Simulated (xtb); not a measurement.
The xtb input:
```
$ xtb mol.xyz --gfn 2 --chrg -1 --uhf 1 --etemp 10000 --json

# file mol.xyz
12

C      1.67947948    -0.16325943     0.40714764
N      0.25118246    -0.03556484     0.48090643
C     -0.42054349    -1.29990753     0.39435751
C     -0.27867694     0.95458909    -0.52046636
O     -1.51494248     0.84941816    -0.89568702
H      2.12546077     0.83306927     0.42237108
H      2.05322832    -0.72675810     1.27502337
H      2.03871969    -0.68379075    -0.50809204
H     -1.45606351    -1.07622821     0.13080096
H      0.00126539    -1.97015548    -0.38190854
H     -0.37922531    -1.82928010     1.35792211
H      0.09632288     1.95821932    -0.18319870
```

Q: Give the partial charges in atom order at the level GFN2-xTB (xtb).

A: C1 0.01, N2 -0.24, C3 0.01, C4 0.05, O5 -0.65, H6 0.01, H7 -0.02, H8 -0.03, H9 0.05, H10 -0.03, H11 -0.03, H12 -0.14. The extra electron of this gas-phase dimethylformamide anion isn't truly bound (its level lies at +0.22 eV): the small atom-centred basis holds it on the molecule.

Q: Give the total energy (a free energy at this electronic temperature) at the level GFN2-xTB.

A: -17.0889 Eh
